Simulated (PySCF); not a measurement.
## Two-component Hartree-Fock for Es⁸⁵⁺ (einsteinium, charge +85)

Start: [Ne] 3s2 3p2; 3p1/2 filled at m_j = -1/2, +1/2. Calculated with PySCF 2.14 in an uncontracted even-tempered set (17 s from 37 bohr⁻², ratio 2.4; 15 p from 48 bohr⁻², ratio 2.4; 4 d from 160 bohr⁻², ratio 2.6; 4 f from 240 bohr⁻², ratio 2.6): generalised Hartree-Fock with the X2C-1e Hamiltonian and a Gaussian nucleus; one run each with spin-orbit coupling (SO) switched off, then screened by Boettger's factors.

```csv
spinor shell,electrons,"ε, spin-free (eV)","ε, screened SO (eV)",weight of nominal j (screened SO),"rms radius, screened SO (bohr)"
1s1/2,2,-147989.7,-147823.8,1.000,0.0136
2s1/2,2,-35240.8,-35176.7,1.000,0.0545
2p1/2,2,-30130.2,-34366.9,1.000,0.0453
2p3/2,4,-30130.2,-28678.1,1.000,0.0554
3s1/2,2,-14133.5,-14110.5,1.000,0.133
3p1/2,2,-12714.8,-13833.7,1.000,0.125
```

| quantity | spin-free | screened SO |
| --- | --- | --- |
| E (hartree) | -23514.58437 | -23708.45176 |
| M_J | 0 | 0 |
| ⟨J²⟩ | 2.000 | 0.000 |
| ⟨L²⟩ | 2.000 | 1.398 |
| ⟨S²⟩ | 2.000 | 1.398 |

Breit and QED terms are absent; they matter most for the inner s and p1/2 levels.

Densities and radii are taken from the X2C orbitals without a picture-change correction, which distorts them close to the nucleus.

Without spin-orbit coupling the j labels of p, d and f shells carry no meaning; the spin-free column gives the mean over the occupied spinors of each nl shell.

Of two timed runs behind this, the shorter needed 6.1 s of wall time and the longer 10 s, on one thread of Arm Neoverse N1. The hosts were shared with other jobs. Work shared with other runs, such as the integrals, isn't counted.
